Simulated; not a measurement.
Reactions of ClH7OSi3, SMILES `O[SiH](Cl)[SiH2][SiH3]`.

Calculated with an electronic-structure code (gas phase, PBE0-D4/def2-TZVP geometries, no zero-point term in ΔE). CCSD(T)/CBS adds triple-zeta CCSD(T) − MP2 to the extrapolated MP2 energy (def2 sets, frozen cores). This one scheme is used for every species. DFT in def2-TZVPP. def2 core potentials past Kr. For In outer-core shells are correlated without core-valence functions, which leaves a few kJ/mol of doubt a bond. One conformer a species, not always the lowest.

```json
{"reaction": "`O[SiH](Cl)[SiH2][SiH3]` + `CO[SiH](Cl)O[SiH3]` → `CO[Si@H](Cl)[Si@H](O)Cl` + `[SiH3]O[SiH2][SiH3]`", "ωB97M-V (kJ/mol)": "50", "PBE-D4 (kJ/mol)": "47", "ωB97X-V (kJ/mol)": "47", "B2PLYP (kJ/mol)": "48"}
{"reaction": "`O[SiH](Cl)[SiH2][SiH3]` → `O[SiH]` + `[SiH3][SiH2]Cl`", "ωB97M-V (kJ/mol)": "196", "PBE-D4 (kJ/mol)": "214", "ωB97X-V (kJ/mol)": "214", "B2PLYP (kJ/mol)": "194"}
{"reaction": "`O[SiH](Cl)[SiH2][SiH3]` → `O[SiH]([SiH3])Cl` + `[SiH2]`", "ωB97M-V (kJ/mol)": "237", "PBE-D4 (kJ/mol)": "262", "ωB97X-V (kJ/mol)": "255", "B2PLYP (kJ/mol)": "236"}
{"reaction": "`O[SiH](Cl)[SiH2][SiH3]` + `N[SiH](O)Cl` → `O[Si@@H](Cl)N[Si@@H](O)Cl` + `[SiH3][SiH3]`", "ωB97M-V (kJ/mol)": "-85", "PBE-D4 (kJ/mol)": "-61", "ωB97X-V (kJ/mol)": "-79", "B2PLYP (kJ/mol)": "-82"}
{"reaction": "`O[SiH](Cl)[SiH2][SiH3]` + `O=C[SiH2][CH2][InH2]` → `[SiH3][SiH2][CH2][InH2]` + `O=C[SiH2][SiH](O)Cl`", "ωB97M-V (kJ/mol)": "10", "PBE-D4 (kJ/mol)": "8", "ωB97X-V (kJ/mol)": "11", "B2PLYP (kJ/mol)": "13"}
{"reaction": "`O[SiH](Cl)[SiH2][SiH3]` + `F[Si](F)(Cl)O[SiH3]` → `O[SiH](Cl)O[Si](F)(F)Cl` + `[SiH3][SiH2][SiH3]`", "ωB97M-V (kJ/mol)": "-32", "PBE-D4 (kJ/mol)": "-31", "ωB97X-V (kJ/mol)": "-31", "B2PLYP (kJ/mol)": "-29"}
{"reaction": "`O[SiH](Cl)[SiH2][SiH3]` + `BC[SiH2]F` → `BC[SiH2][SiH3]` + `O[SiH](Cl)[SiH2]F`", "ωB97M-V (kJ/mol)": "28", "PBE-D4 (kJ/mol)": "25", "ωB97X-V (kJ/mol)": "27", "B2PLYP (kJ/mol)": "27"}
{"reaction": "`O[SiH](Cl)[SiH2][SiH3]` + `O[Si](O)(F)F` → `O[SiH](Cl)O[Si](O)(F)F` + `[SiH3][SiH3]`", "ωB97M-V (kJ/mol)": "-140", "PBE-D4 (kJ/mol)": "-110", "ωB97X-V (kJ/mol)": "-135", "B2PLYP (kJ/mol)": "-140"}
{"reaction": "`O[SiH](Cl)[SiH2][SiH3]` + `O[Si@H](Cl)C[Si@@H](O)F` → `O[Si@H](Cl)C[Si@H](O)Cl` + `O[SiH](F)[SiH2][SiH3]`", "ωB97M-V (kJ/mol)": "8", "PBE-D4 (kJ/mol)": "6", "ωB97X-V (kJ/mol)": "7", "B2PLYP (kJ/mol)": "7"}
```

Give the CCSD(T)/CBS values in the same order. (An estimate is asked.)

The program gave: 51, 205, 245, -80, 7, -31, 28, -136, 7 kJ/mol.

Largest T1 diagnostic: 0.016, for `O[SiH]`.

Wall times of runs on species here (3 to 13 atoms): PBE-D4/def2-TZVPP single point (25 runs), 0.3 to 11 s each on 2 to 4 threads, plus one NVIDIA H100 GPU for 7 of the runs; wB97X-V/def2-TZVPP single point (25 runs), 0.7 to 20 s each on 2 to 4 threads, plus one NVIDIA H100 GPU for 7 of the runs; CCSD(T)/def2-TZVPP single point (25 runs), 0.35 s to 5.4 min each on 2 to 4 threads, plus one NVIDIA H100 GPU for 8 of the runs; PBE0-D4/def2-TZVP vibrational analysis (18 runs), 0.9 s to 4.2 min each on 2 to 4 threads, plus one NVIDIA H100 GPU for one of the runs. They ran on various AMD EPYC, Arm Neoverse and Intel Xeon processors (where recorded). Some hosts and some GPUs were shared with other jobs. The program was a development build.
